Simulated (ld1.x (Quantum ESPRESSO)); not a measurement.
## Which change was made? (Bk, ultrasoft)

```json
{
 "Element": "Bk",
 "Generator": "ld1.x (Quantum ESPRESSO) 7.5",
 "Type": "ultrasoft",
 "Functional": "PBEsol",
 "Relativity": "scalar-relativistic",
 "Frozen core": "[Xe] 4f14 5d10",
 "Valence charge": "19",
 "Reference configuration": "5f9 6s2 6p6 6d0 7s0 7p0 (charge +2)",
 "Partial waves": "6s (bound): rcut 2.40, rcutus 2.65 bohr; 7s (bound, empty): rcut 2.40, rcutus 2.65 bohr; 6p (bound): rcut 3.00, rcutus 3.30 bohr; 7p (bound, empty): rcut 3.00, rcutus 3.30 bohr; 6d (bound, empty): rcut 3.15, rcutus 3.95 bohr; 6d channel at 4.3 Ry: rcut 3.15, rcutus 3.95 bohr; 5f (bound): rcut 1.45, rcutus 1.60 bohr; 5f channel at 0.05 Ry: rcut 1.45, rcutus 1.60 bohr",
 "Local potential": "all-electron potential smoothed inside 2.45 bohr (lloc = -1)",
 "Core correction": "Bessel-smoothed model core inside 1.20 bohr",
 "Augmentation charge": "PSQ, inside the norm-conserving radii"
}
```

Cutoffs, loose and tight: the cutoffs (Ry, on a coarse ladder) from which the occupation-weighted sum of valence levels, in a spherical-Bessel basis at the reference potential, stays within 10 and 1 mRy of its value at 400 Ry. They do not see the model core or the augmentation charge, which bear on the density cutoff. Test errors are all-electron minus pseudo excitation energies from the reference, over the configurations 5f9 6s2 6p6 6d0 7s2 7p0; 5f9 6s2 6p6 6d0 7s1 7p0; 5f8 6s2 6p6 6d0 7s0 7p0; 5f9 6s2 6p6 6d0 7s1 7p1; 5f9 6s2 6p6 6d1 7s0 7p0; 5f8 6s2 6p6 6d1 7s1 7p0; 5f9 6s2 6p6 6d0 7s0 7p2; variants that change the core or the reference have their own tests.

The base gives: outcome: generated; cutoff, loose: 70 Ry; cutoff, tight: 110 Ry; bound ghosts: none; largest test error (meV): test run stopped at test 1 of 7 (negative rho).

Problem. After one change the result is: outcome: generated; cutoff, loose: 160 Ry; cutoff, tight: 260 Ry; bound ghosts: none; largest test error (meV): test run stopped at test 1 of 7 (negative rho). Which change was it?
A. waves 5f (bound): rcut 1.32, rcutus 1.40 bohr; 5f channel at 0.05 Ry: rcut 1.32, rcutus 1.40 bohr
B. waves 5f (bound): rcut 1.02, rcutus 1.08 bohr; 5f channel at 0.05 Ry: rcut 1.02, rcutus 1.08 bohr
C. waves 5f (bound): rcut 1.45, rcutus 2.10 bohr; 5f channel at 0.05 Ry: rcut 1.45, rcutus 2.10 bohr

Solution. B. The others give: waves 5f (bound): rcut 1.32, rcutus 1.40 bohr; 5f channel at 0.05 Ry: rcut 1.32, rcutus 1.40 bohr → outcome: generated; cutoff, loose: 100 Ry; cutoff, tight: 160 Ry; bound ghosts: none; largest test error (meV): test run stopped at test 1 of 7 (negative rho) | waves 5f (bound): rcut 1.45, rcutus 2.10 bohr; 5f channel at 0.05 Ry: rcut 1.45, rcutus 2.10 bohr → outcome: generated; cutoff, loose: 30 Ry; cutoff, tight: 50 Ry; bound ghosts: none; largest test error (meV): test run stopped at test 2 of 7 (negative rho), 1 before it not solved.

Cost: 4 timed runs behind this took 2.4 to 2.6 s of wall time each, on one thread (processor not recorded).
